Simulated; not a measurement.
A structure relaxed at r2SCAN-D4/def2-SVP, charge 1, singlet:

```xyz
32

C     0.1247    0.4655   -2.6073
C    -1.2654    0.2757   -2.3099
C    -1.4522   -1.0926   -1.9273
C    -0.1789   -1.7474   -1.9833
C     0.7955   -0.7835   -2.4056
C     0.1028   -2.5617    1.8380
C     0.1511   -1.1105    1.4676
C     1.3794   -0.4883    1.0916
C     1.4467    0.8910    0.7322
C     2.7456    1.5218    0.3318
C     0.2375    1.6489    0.7429
C    -1.0128    1.0687    1.1132
C    -2.2709    1.8828    1.1158
C    -1.0342   -0.3149    1.4644
Ru   -0.0888   -0.1319   -0.5151
H     0.5885    1.3972   -2.9337
H    -2.0444    1.0365   -2.3722
H    -2.3986   -1.5551   -1.6441
H     0.0140   -2.7960   -1.7532
H     1.8602   -0.9704   -2.5513
H    -0.8664   -3.0116    1.5812
H     0.9028   -3.1314    1.3452
H     0.2407   -2.6669    2.9272
H     2.2850   -1.0986    1.0258
H     2.5941    2.3256   -0.4022
H     3.4418    0.7824   -0.0875
H     3.2258    1.9676    1.2190
H     0.2610    2.6900    0.4075
H    -2.2176    2.7112    0.3960
H    -3.1511    1.2660    0.8864
H    -2.4224    2.3200    2.1169
H    -1.9933   -0.7905    1.6898
```

Problem. Give its formula, name or SMILES and point group.

Solution. [RuCp(mesitylene)]+ (C₁₄H₁₇Ru⁺). Point group Cs (tolerance 0.1 Å).

Problem. Summarise the bond lengths by kind (pairs closer than 1.2 times the sum of covalent radii, bridged metal pairs left out).

Solution. 14 × C–C 1.43 to 1.50 Å; 11 × C–Ru 2.18 to 2.23 Å; 17 × C–H 1.09 to 1.10 Å. The metal has 11 neighbours: C 2.19 Å, C 2.18 Å, C 2.19 Å, C 2.18 Å, C 2.19 Å, C 2.22 Å, C 2.21 Å, C 2.23 Å, C 2.20 Å, C 2.22 Å, C 2.20 Å.

In the def2 sets Ru takes a core potential; there is no spin–orbit coupling.

Run time: the r2SCAN-D4/def2-SVP relaxation behind this (32 atoms in its input) took 55 s on one NVIDIA H100 GPU, with 2 threads of AMD EPYC 7R13. The command was `dft run in.yaml --threads 2 --pin off --events-out ev --progress --plain --max-ram 22528MiB --backend cuda --devices 0, --max-vram 18GiB`. The host and GPU were shared, so the time is rough. The program was a development build.
